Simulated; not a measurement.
`B/C(O)=C/C`, relaxed with RKS PBE0-D4/def2-TZVP from a PBE-D4/def2-SVP geometry. The force threshold is 0.005 eV/Å; the program also tests the step.

The species carries charge 0 and has multiplicity 1.

Start:

```xyz
12

B    -0.646   -1.701    0.973
C    -0.242   -0.291    0.529
O    -0.369    0.805    1.351
C     0.265   -0.070   -0.731
C     0.669    1.278   -1.227
H    -0.511   -2.639    0.213
H    -1.105   -1.887    2.091
H    -0.732    0.488    2.198
H     0.364   -0.950   -1.384
H     1.414    1.740   -0.543
H     1.090    1.250   -2.249
H    -0.198    1.975   -1.220
```

| step | energy (eV) | largest force (eV/Å) | largest move (Å) |
| --- | --- | --- | --- |
| 1 | -5942.6747 | 0.761 | 0.000 |
| 2 | -5942.7273 | 0.240 | 0.030 |
| 3 | -5942.7318 | 0.031 | 0.012 |
| 4 | -5942.7319 | 0.020 | 0.003 |
| 5 | -5942.7320 | 0.009 | 0.003 |
| 6 | -5942.7321 | 0.005 | 0.018 |
| 7 | -5942.7321 | 0.005 | 0.003 |
| 8 | -5942.7322 | 0.011 | 0.009 |
| 9 | -5942.7323 | 0.028 | 0.041 |
| 10 | -5942.7325 | 0.055 | 0.025 |
| 11 | -5942.7326 | 0.113 | 0.043 |
| 13 | -5942.7362 | 0.014 | 0.088 |
| 15 (rejected) | -5942.7307 | 0.424 | 0.196 |
| 17 | -5942.7388 | 0.037 | 0.048 |
| 19 | -5942.7405 | 0.243 | 0.092 |
| 21 | -5942.7489 | 0.108 | 0.077 |
| 23 | -5942.7511 | 0.068 | 0.043 |
| 25 | -5942.7515 | 0.019 | 0.008 |
| 27 | -5942.7519 | 0.076 | 0.055 |
| 29 | -5942.7521 | 0.011 | 0.002 |
| 31 | -5942.7522 | 0.005 | 0.010 |
| 33 | -5942.7522 | 0.002 | 0.005 |

End:

```xyz
12

B    -0.668   -1.681    0.944
C    -0.195   -0.284    0.563
O    -0.098    0.725    1.486
C     0.143   -0.015   -0.717
C     0.617    1.292   -1.231
H    -0.737   -2.529    0.107
H    -0.973   -1.932    2.079
H    -0.370    0.375    2.337
H     0.053   -0.838   -1.417
H     0.672    2.039   -0.441
H     1.606    1.189   -1.690
H    -0.050    1.660   -2.019
```

Hardware: 4 threads of an Arm Neoverse V1 on a shared host. Wall time 96 s, peak host memory 0.45 GiB.
